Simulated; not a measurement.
Species: H8OSi3, SMILES `O[SiH]([SiH3])[SiH3]` (H–O–Si–Si torsion 57°) (charge 0, multiplicity 1).

### Question
Give a relaxed geometry from the program with PBE0-D3(BJ)/def2-TZVP.

### Answer
This is not unique; one that fits is the end point of this relaxation, one of several conformers (outside a Z-matrix the atoms follow the SMILES, hydrogens last).
Z-matrix (Å, degrees):
```
Si
O 1 1.6597
H 2 0.9586 1 117.30
H 1 1.4961 2 110.94 3 62.94
Si 1 2.3384 4 108.91 2 -117.61
H 5 1.4872 1 110.54 4 -176.34
H 5 1.4875 6 109.03 1 123.05
H 5 1.4893 6 108.57 7 118.45
Si 1 2.3484 4 107.04 2 122.88
H 9 1.4882 1 111.08 4 174.20
H 9 1.4890 10 108.73 1 120.66
H 9 1.4910 10 108.16 11 117.51
```
